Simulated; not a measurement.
Cost and result up the ladder for (MeMg-mu-H)2 (C2H8Mg2) (12 atoms). Charge 0, multiplicity 1. Geometry: B3LYP-D4/def2-SVP.

Cartesian coordinates in Å:
```
Mg 0.3863 -1.3354 0.1735
C 1.0070 -3.3122 0.4641
H 0.8713 0.1405 -0.8912
Mg -0.4200 1.3221 -0.1957
C -1.0017 3.3146 -0.4579
H -0.9106 -0.1563 0.8629
H 1.2869 -3.8023 -0.4851
H 0.2218 -3.9308 0.9328
H 1.8931 -3.3667 1.1223
H -1.9985 3.5180 -0.0292
H -0.2949 4.0111 0.0283
H -1.0407 3.5974 -1.5249
```

The program on 4 threads of Arm Neoverse V2 on a shared host. Times are rough, and most runs start from the orbitals of an earlier one. ωB97M-V/def2-TZVP serves as the yardstick here, not as an exact answer. Differences are given only for rows in sets of like size (and for xTB, whose basis is part of the method), since another set adds its own error. Binding counts from free atoms at the same level (Mg singlet, C triplet, H doublet; other spins of the atoms weren't run), without zero-point energy or a counterpoise term.

LC-ωPBE has ω = 0.4 bohr⁻¹. B3LYP takes the VWN-RPA correlation. Correlated methods freeze 4 core orbitals; core or outer-core shells of Mg are correlated, in sets that lack core-valence functions.

Correlated methods converge slowly with the basis.

```json
{"level": "BHLYP-D4/def2-TZVP", "functions": "174", "binding energy per atom (eV)": "3.00", "difference from ωB97M-V/def2-TZVP (eV)": "-0.04"}
{"level": "ωB97X-V/def2-TZVP", "functions": "174", "binding energy per atom (eV)": "3.06", "difference from ωB97M-V/def2-TZVP (eV)": "0.03"}
{"level": "LC-ωPBE/def2-TZVP", "functions": "174", "binding energy per atom (eV)": "3.05", "difference from ωB97M-V/def2-TZVP (eV)": "0.02"}
{"level": "PBE-D4/def2-SVP", "functions": "104", "binding energy per atom (eV)": "3.06", "difference from ωB97M-V/def2-TZVP (eV)": "–"}
{"level": "B97M-V/def2-TZVP", "functions": "174", "binding energy per atom (eV)": "3.09", "difference from ωB97M-V/def2-TZVP (eV)": "0.05"}
{"level": "B3LYP-D4/6-31G", "functions": "60", "binding energy per atom (eV)": "3.00", "difference from ωB97M-V/def2-TZVP (eV)": "–"}
{"level": "PBE0-D4/def2-TZVP", "functions": "174", "binding energy per atom (eV)": "3.04", "difference from ωB97M-V/def2-TZVP (eV)": "0.00"}
{"level": "HF/6-31G", "functions": "60", "binding energy per atom (eV)": "2.23", "difference from ωB97M-V/def2-TZVP (eV)": "–"}
{"level": "r2SCAN-D4/def2-TZVP", "functions": "174", "binding energy per atom (eV)": "3.08", "difference from ωB97M-V/def2-TZVP (eV)": "0.04"}
{"level": "PBE-D4/def2-TZVP (with forces)", "functions": "174", "binding energy per atom (eV)": "3.06", "difference from ωB97M-V/def2-TZVP (eV)": "0.02"}
{"level": "CCSD(T)/def2-TZVP", "functions": "174", "binding energy per atom (eV)": "2.93", "difference from ωB97M-V/def2-TZVP (eV)": "-0.10"}
{"level": "PBE0-D4/def2-SVP", "functions": "104", "binding energy per atom (eV)": "3.05", "difference from ωB97M-V/def2-TZVP (eV)": "–"}
{"level": "BLYP-D4/def2-TZVP", "functions": "174", "binding energy per atom (eV)": "3.02", "difference from ωB97M-V/def2-TZVP (eV)": "-0.01"}
{"level": "ωB97M-V/def2-TZVP", "functions": "174", "binding energy per atom (eV)": "3.04", "difference from ωB97M-V/def2-TZVP (eV)": "0.00"}
```

Q: Estimate how long each takes.

A: HF/6-31G 0.25 s; B3LYP-D4/6-31G 0.85 s; PBE-D4/def2-SVP 0.96 s; PBE0-D4/def2-SVP 1.1 s; BLYP-D4/def2-TZVP 1.7 s; PBE0-D4/def2-TZVP 1.8 s; PBE-D4/def2-TZVP (with forces) 1.8 s; LC-ωPBE/def2-TZVP 1.8 s; BHLYP-D4/def2-TZVP 2 s; r2SCAN-D4/def2-TZVP 2.9 s; ωB97X-V/def2-TZVP 6 s; B97M-V/def2-TZVP 6.5 s; ωB97M-V/def2-TZVP 6.5 s; CCSD(T)/def2-TZVP 58 s. On shared hardware such times vary by a factor of up to 3.
